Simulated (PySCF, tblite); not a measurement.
Isomers of C4H10N2SSi. Computed values, GFN2-xTB/tblite, gas phase, harmonic and unscaled. Errors from tens to a few hundred cm⁻¹ against measured bands are possible. Modes of hydrogen on silicon and sulfur can be 10 to 20 % off. One conformer each.

Electronic energies: PBE0/pcSseg-1 single points on the GFN2-xTB geometries (PySCF, gas phase).

| SMILES | electronic energy, lowest = 0 (kcal/mol) |
| --- | --- |
| CN(CCC#N)[SiH2]S | 0.0 |
| [H]/N=C(/CCS[SiH3])N=C | 25.8 |
| [H]/N=C(\C=N\[H])CCS[SiH3] | 22.3 |

Question: How do GFN2-xTB zero-point energies change the relative energies?

Answer: 
```
                    SMILES  ZPE (kcal/mol)  of it from modes above 1550 cm⁻¹  electronic (kcal/mol)  with ZPE, lowest = 0 (kcal/mol)  lowest mode (cm⁻¹)  rings
          CN(CCC#N)[SiH2]S            83.5                              43.1                    0.0                              0.0                  38      0
[H]/N=C(\C=N\[H])CCS[SiH3]            83.5                              45.4                   22.3                             22.3                  27      0
    [H]/N=C(/CCS[SiH3])N=C            83.2                              45.2                   25.8                             25.4                  43      0
```

The zero-point energies span 0.3 kcal/mol, from `[H]/N=C(/CCS[SiH3])N=C` to `CN(CCC#N)[SiH2]S`. The order is unchanged.

Question: And how do the electronic energies of GFN2-xTB itself compare?

Answer: `CN(CCC#N)[SiH2]S` 0.0; `[H]/N=C(\C=N\[H])CCS[SiH3]` 32.4; `[H]/N=C(/CCS[SiH3])N=C` 22.2 kcal/mol, lowest = 0. Against the energies above, taken from the same isomer `CN(CCC#N)[SiH2]S`, the largest difference is 10.1 kcal/mol.

Question: What do entropy and thermal enthalpy add at 298.15 K and 1 bar (rigid rotor, harmonic oscillator, one conformer each)?

Answer: 
```json
{"SMILES": "CN(CCC#N)[SiH2]S", "point group": "C1", "symmetry number": "1", "S (cal/(mol K))": "107.8", "H − H(0) (kcal/mol)": "7.79", "ZPE + H − H(0) − TS (kcal/mol)": "59.2"}
{"SMILES": "[H]/N=C(\\C=N\\[H])CCS[SiH3]", "point group": "C1", "symmetry number": "1", "S (cal/(mol K))": "103.1", "H − H(0) (kcal/mol)": "7.25", "ZPE + H − H(0) − TS (kcal/mol)": "60.0"}
{"SMILES": "[H]/N=C(/CCS[SiH3])N=C", "point group": "C1", "symmetry number": "1", "S (cal/(mol K))": "102.7", "H − H(0) (kcal/mol)": "7.31", "ZPE + H − H(0) − TS (kcal/mol)": "59.9"}
```

Wall time of the runs with 18 atoms in the input: PBE0/pcSseg-1 NMR shielding in PySCF (3 runs), 34 to 84 s each. They ran on one thread of Intel Xeon Platinum 8488C or Intel Xeon at 2.5 GHz. The times give a sense of scale. The hosts were shared with other jobs.
